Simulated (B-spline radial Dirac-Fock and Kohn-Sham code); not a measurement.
## 7s photoionisation of Np near threshold

System: neutral neptunium, [Rn] 5f4 6d1 7s2. The computed 7s threshold is 5.33 eV; without correlation, outer thresholds are uncertain by 1 to 2 eV. With an open shell the threshold is an average over the terms of the final ion.

The run's input, task.json:

```json
{"items": [{
  "Z": 93,
  "q": 0,
  "cfg": [[1, 0, 2], [2, 0, 2], [2, 1, 6], [3, 0, 2], [3, 1, 6], [3, 2, 10], [4, 0, 2], [4, 1, 6], [4, 2, 10], [4, 3, 14], [5, 0, 2], [5, 1, 6], [5, 2, 10], [5, 3, 4], [6, 0, 2], [6, 1, 6], [6, 2, 1], [7, 0, 2]],
  "A": 237,
  "rrms": 5.7436,
  "do": ["binding", "quiet", "photo", "scan"],
  "hv": [21.22, 40.81, 60, 80, 100, 150, 200, 300, 400, 600, 800, 1000, 1253.6, 1486.9, 2000, 2984.4, 4000, 5414.7, 6000, 8047.8, 9251.7, 12000, 15000, 17479.3, 22162.9, 30000, 40000, 59318.2, 80000, 100000, 150000, 200000]
}]}
```

Command: `python xray_run.py task.json out`

Calculated with a B-spline atomic structure program, using the independent-particle Dirac-Slater model, thresholds from Dirac-Fock. Interchannel coupling and autoionising resonances are not included, so magnitudes near threshold are approximate.

Question: How do σ and β run from threshold to 400 eV kinetic energy?

Answer: The cross section shows no minimum in this range. It is largest at the lowest energy, 10.2 Mb. β ranges from -0.87 (at 27.4 eV) to 1.69.

```csv
kinetic energy (eV),σ (Mb),β
1.5,10.2,1.69
1.9,8.95,1.67
2.3,7.62,1.65
2.9,6.26,1.61
3.7,4.94,1.57
4.6,3.70,1.51
5.7,2.63,1.42
7.2,1.74,1.28
9.0,1.08,1.09
11.2,0.621,0.78
14.0,0.337,0.34
17.5,0.181,-0.22
21.9,0.105,-0.71
27.4,0.0674,-0.87
34.2,0.0473,-0.68
42.8,0.0328,-0.49
53.5,0.0219,-0.41
66.9,0.0148,-0.39
83.7,0.0107,-0.29
104.7,0.00864,0.00
130.9,0.00751,0.44
163.6,0.00620,0.79
204.6,0.00435,0.93
255.8,0.00298,0.97
319.9,0.00239,1.12
400.0,0.00188,1.29
```
